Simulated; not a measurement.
Values are calculated unless marked as measured or tabulated.
Neutral actinium, 89 electrons, occupied as [Rn] 6d(up 1, down 0) 7s2 (the NIST ground configuration).

Level of theory: scalar-relativistic Kohn-Sham, PBEsol, spin-polarised, spherical densities, finite nucleus; Fermi nuclear charge, rms radius 5.6697 fm (a radial shooting solver on a logarithmic mesh with Libxc functionals).

Energy parts (eV):
part                       energy
total                  -698926.09
kinetic                 810354.93
electron-nucleus      -1759520.18
Hartree                 262164.68
exchange-correlation    -11925.52

Orbitals (lengths in bohr, moments of r in powers of bohr; <r^-3> diverges for s and p1/2):
orbital,occ.,eigenvalue (eV),<r>,<r^-3>,<1/r>
1s up,1,-106954.6,0.01434,-,115.6
1s down,1,-106954.6,0.01434,-,115.6
2s up,1,-19747.59,0.06023,-,27.24
2s down,1,-19747.58,0.06023,-,27.24
2p up,3,-16596.11,0.05563,41290,23.15
2p down,3,-16596.10,0.05563,41290,23.15
3s up,1,-4924.549,0.1553,-,10.07
3s down,1,-4924.544,0.1553,-,10.07
3p up,3,-4041.472,0.1588,9883,8.907
3p down,3,-4041.467,0.1588,9883,8.907
3d up,5,-3232.976,0.1442,1131,8.296
3d down,5,-3232.969,0.1442,1131,8.296
4s up,1,-1223.118,0.3379,-,4.380
4s down,1,-1223.110,0.3379,-,4.380
4p up,3,-934.0982,0.3626,2550,3.883
4p down,3,-934.0902,0.3626,2550,3.883
4d up,5,-629.0648,0.3774,263.8,3.506
4d down,5,-629.0553,0.3774,263.8,3.506
4f up,7,-300.8103,0.3788,57.69,3.154
4f down,7,-300.7999,0.3788,57.69,3.154
5s up,1,-262.4152,0.7142,-,1.944
5s down,1,-262.3847,0.7142,-,1.944
5p up,3,-175.0719,0.8046,572.3,1.680
5p down,3,-175.0435,0.8047,572.3,1.680
5d up,5,-80.1022,0.9609,46.61,1.372
5d down,5,-80.0764,0.9608,46.62,1.372
6s up,1,-40.6292,1.601,-,0.8179
6s down,1,-40.4877,1.597,-,0.8201
6p up,3,-20.2600,1.980,88.23,0.6502
6p down,3,-19.9729,1.971,89.50,0.6538
6d up,1,-2.4666,3.511,2.897,0.3675
6d down,0,-2.0219,3.587,2.851,0.3628
7s up,1,-4.1428,4.284,-,0.2919
7s down,1,-3.7403,4.365,-,0.2863

The highest occupied level is 6d up at -2.467 eV. Spin moment in Bohr magnetons: 1. Summed over all electrons, <r^2> = 110.6 bohr^2, which gives a Langevin (diamagnetic) susceptibility term of -87.6 x 10^-6 cm^3/mol. The electron density at the nucleus is 5.302e+06 e/bohr^3 (large components only). The spin density at the nucleus is -0.315 e/bohr^3 (1s 0.015, 2s -0.177, 3s -0.012, 4s 0.128, 5s -0.063, 6s -6.258, 7s 6.053).

Run time: the run behind this took 0.31 s of wall time on one thread (processor not recorded).
